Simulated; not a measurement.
Basis sets compared for CoCl(CO)4 (CoC4ClO4). Total charge 0; singlet. Geometry r2SCAN-D4/def2-SVP. The program on 4 threads of Arm Neoverse V1 on a shared host; times are rough, and most runs start from earlier orbitals.

Cartesian coordinates in Å:
```
Co 0.0781 -0.0062 -0.0285
Cl 2.2065 -0.1685 -0.8262
C -1.5566 0.1178 0.5855
O -2.6258 0.1988 0.9873
C 0.1034 1.6439 -0.7755
O 0.1840 2.6720 -1.2687
C 0.8476 -0.2536 1.5925
O 1.3944 -0.4130 2.5836
C -0.2466 -1.4434 -1.0823
O -0.3851 -2.3477 -1.7677
```

Binding counts from free atoms (Co quartet, Cl doublet, C triplet, O triplet) in the same basis, without a counterpoise term.

| level | functions | energy (Eh) | HOMO (eV) | LUMO (eV) | binding per atom (eV) | wall time |
| --- | --- | --- | --- | --- | --- | --- |
| PBE-D4/def2-SVP | 161 | -2294.8832 | -6.12 | -3.82 | 5.88 | 2.1 s |
| PBE-D4/def2-TZVP | 330 | -2295.7670 | -6.41 | -4.10 | 5.72 | 4.6 s |
| r2SCAN-D4/def2-TZVP (with forces) | 330 | -2296.3723 | -6.68 | -4.02 | 5.40 | 12 s |
| PBE0-D4/def2-SVP | 161 | -2294.8309 | -7.49 | -2.38 | 5.33 | 3.6 s |
| PBE0-D4/def2-TZVP | 330 | -2295.7097 | -7.72 | -2.61 | 5.24 | 12 s |

(1) Estimate the rows for PBE-D4/def2-TZVPD, r2SCAN-D4/def2-TZVPD, PBE0-D4/def2-TZVPD.

## Answers

(1) 
```
               level  functions  energy (Eh)  HOMO (eV)  LUMO (eV)  binding per atom (eV)  wall time
   PBE-D4/def2-TZVPD        402   -2295.7697      -6.47      -4.16                   5.71        8 s
r2SCAN-D4/def2-TZVPD        402   -2296.3740      -6.71      -4.06                   5.40       16 s
  PBE0-D4/def2-TZVPD        402   -2295.7116      -7.76      -2.66                   5.24       18 s
```
